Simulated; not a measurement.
The input:
Input:
```yaml
crystal:
  periodic: [false, false, false]
  atoms:
    - {symbol: F, position_ang: [0.70100000, 0.00000000, 0.00000000]}
    - {symbol: F, position_ang: [-0.70100000, 0.00000000, 0.00000000]}
basis:
  gaussian:
    orbitals: 6-311G__.json
hamiltonian:
  xc: pbe
magnetization: {spin_polarized: true, initial_magnetization: 2}
```
The basis file holds 6-311G** in the JSON format of the Basis Set Exchange. The run is for the triplet, an excited state of F2 (the ground state is a singlet), at a fixed bond length close to that of the ground state.

Problem. Predict the total energy from the program with PBE/6-311G**.

Solution. -199.273856 Ha

Problem. What <S^2> does PBE/6-311G** give?

Solution. 2.003
